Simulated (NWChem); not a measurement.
|  | SMILES | formula | geometry optimised at |
|---|---|---|---|
| A | N(B)C | CH6BN | PBE0/def2-SVP |
| B | O[SiH]1O[SiH2]O1 | Si2H4O3 | B3LYP/6-31G* (spherical d) |
| C | OBO | H3BO2 | PBE0/def2-SVP |
| D | BrC(Cl)(F)F | CBrClF2 | B3LYP/6-31G* (spherical d) |

Q: Rank by dipole moment, lowest first, as NWChem gives it at OLYP/def2-SVP. Flexible species stand in one conformer each, which need not be the lowest.

A: D (0.19 D), B (1.32 D), C (1.60 D), A (2.29 D)
